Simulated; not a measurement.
Consider the formal exchange of groups at the Si–C bond: `C[SiH2]C` + `BBr` → `C[SiH2]BBr` + CH₄.

Gas-phase electronic energies from the program, PBE0-D4/def2-TZVP geometries. CCSD(T)/CBS adds triple-zeta CCSD(T) − MP2 to the extrapolated MP2 energy (def2 sets, frozen cores). This one scheme is used for every species. DFT in def2-TZVPP. B3LYP here is the variant with VWN-RPA as its local correlation; programs differ in this. For Br outer-core shells are correlated without core-valence functions, which leaves a few kJ/mol of doubt a bond. Scalar relativity is left out up to krypton. Each species was taken in one conformer, which may not be the lowest.

```tsv
level	ΔE (kJ/mol)	difference from CCSD(T)/CBS
r2SCAN-D4	4.5	-3.0
PBE0-D4	2.4	-5.1
ωB97M-V	12.1	4.6
PBE	0.0	-7.5
r2SCAN	5.0	-2.5
B3LYP	9.4	1.9
MP2/def2-TZVPP	12.8	5.3
CCSD/def2-TZVPP	10.0	2.5
HF/def2-QZVPP	20.1	12.6
HF/CBS(def2)	20.2	12.7
CCSD(T)/CBS	7.5	0
```

Largest T1 diagnostic among the species: 0.011.

In def2-TZVPP, CCSD(T) changes the Hartree–Fock value by −11.3 kJ/mol (the triples alone add −2.0 kJ/mol) and MP2 changes it by −6.6 kJ/mol. From PBE to PBE0 (25 % exact exchange), in def2-TZVPP and without D4, ΔE moves by +4.5 kJ/mol. The D4 term adds −3.5 kJ/mol with B3LYP and −2.1 kJ/mol with PBE0; it sums over pairs of atoms, weighted by their polarisabilities, and B3LYP, whose exchange is more repulsive, gets the larger term.

CCSD(T)/CBS has its own doubt, a few kJ/mol and more with outer-core shells, so smaller differences from it don't rank the levels.

Wall times of runs on species here (4 to 11 atoms): PBE0-D4/def2-TZVPP single point (4 runs), 0.25 to 2.5 s each on 2 to 4 threads; wB97M-V/def2-TZVPP single point (4 runs), 0.9 to 8.5 s each on 2 to 4 threads; MP2/def2-QZVPP single point (2 runs), 16 to 17 s each on 2 to 4 threads; CCSD(T)/def2-QZVPP single point (2 runs), 4.8 to 42 s each on 2 threads. The processor was Intel Xeon at 2.6 GHz (where recorded). Some hosts were shared with other jobs. The program was a development build.
